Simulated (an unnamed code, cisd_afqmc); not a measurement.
System: B₂F₄, charge 0, singlet. B2F4 (SMILES FB(F)B(F)F).
B3LYP-D3(BJ)/def2-TZVP minimum from the unnamed code:
```
B
F 1 1.3221
F 1 1.3221 2 116.89
B 1 1.7178 2 121.55 3 -180.00
F 4 1.3221 1 121.55 2 90.00
F 4 1.3221 5 116.89 1 -180.00
```

Atomisation energy term by term, kcal/mol (programs: unnamed code, cisd_afqmc). Radicals and triplets start from unrestricted determinants; spin-orbit coupling is neglected. Cores are frozen in correlated methods. Rows without X2C or -DK are non-relativistic. AFQMC/CISD: phaseless, guided by CISD from CCSD amplitudes; bars are statistical, one sigma. Outlying blocks are dropped, and bars are widened where a walk drifts. Over all cases where full CI ran beside it in this data, AFQMC minus full CI had a median of +0.1 mEh and passed +0.4 mEh in a tenth of the cases. CBS(X,Y): correlation extrapolated as X^-3, Hartree-Fock from the larger set (Q,5: extrapolated as (X+1)exp(-9√X)). A bracket is a step between two methods taken in the basis named. 'core' is core correlation in cc-pwCVTZ, 'X2C' scalar relativity in cc-pVTZ-DK, both at CCSD(T). For partners of very few electrons the exact lower level stands in for a higher one.

| term | basis | kcal/mol |
|---|---|---|
| Hartree-Fock | CBS(cc-pVQZ,cc-pV5Z) | 539.08 |
| CCSD correlation | CBS(cc-pVQZ,cc-pV5Z) | 143.11 |
| (T) | CBS(cc-pVQZ,cc-pV5Z) | 13.55 |
| CCSDT(Q) - CCSD(T) | cc-pVDZ | 0.85 |
| core correlation | cc-pwCVTZ | 2.93 |
| scalar relativity | X2C, cc-pVTZ-DK | -0.91 |
| minus zero-point energy | B3LYP-D3(BJ)/def2-TZVP, harmonic | -12.06 |
| sum: D0 |  | 686.6 |

The step beyond CCSD(T) by other levels: AFQMC/CISD in cc-pVTZ 0.80 ± 0.28 kcal/mol.
